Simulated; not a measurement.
Input (revPBE/def2-TZVPD):

Input:
```yaml
crystal:
  periodic: [false, false, false]
  atoms:
    - {symbol: Sn, position_ang: [-0.03671029, 0.03918510, -0.01708420]}
    - {symbol: H, position_ang: [0.48868748, -1.34950674, -1.04798386]}
    - {symbol: H, position_ang: [-0.31208782, -1.02448347, 1.41819917]}
    - {symbol: H, position_ang: [1.65891466, 0.41473540, 0.48399458]}
basis:
  gaussian:
    orbitals: def2-TZVPD
hamiltonian:
  xc: {name: revPBE}
total_charge: -1
output: {forces: true}
```

Output:

```
Functional definition: revPBE
integrals: 0.02 GiB planned
557 factors; their error is unknown
mean field: 0.16 GiB planned
mean field evaluation 1: about -5880.9977 eV, gradient 1.9e1 eV
mean field evaluation 2: about -5880.6255 eV, gradient 2.3e1 eV
mean field evaluation 4: about -5881.8485 eV, gradient 3.6e-1 eV
mean field evaluation 8: about -5881.8439 eV, gradient 7.1e-2 eV
mean field evaluation 16: about -5881.8439 eV, gradient 1.5e-5 eV
mean field -5881.84392471 eV, -216.1537773761 hartree, gradient 1.5e-5 eV, S^2 0.000000; 0 other end points of the search recorded, 0 dependent functions left out
the calculation of the forces begins
reference -5881.84397029 eV, -216.1537790510 hartree; 13, 13 occupied and 70, 70 virtual orbitals, 557 factors
Total energy: -5881.84397029 eV, -216.1537790510 hartree
Atom 0 at    -0.036710     0.039185    -0.017084 Å, force    -0.180558     0.192743    -0.084043 eV/Å
Atom 1 at     0.488687    -1.349507    -1.047984 Å, force     0.051149    -0.115375    -0.069845 eV/Å
Atom 2 at    -0.312088    -1.024483     1.418199 Å, force    -0.007659    -0.091526     0.111253 eV/Å
Atom 3 at     1.658915     0.414735     0.483995 Å, force     0.137068     0.014158     0.042635 eV/Å
Dipole moment:    -0.194522     0.207636    -0.090527 e Å
```

Whether it binds its extra electron was not tested at this geometry.
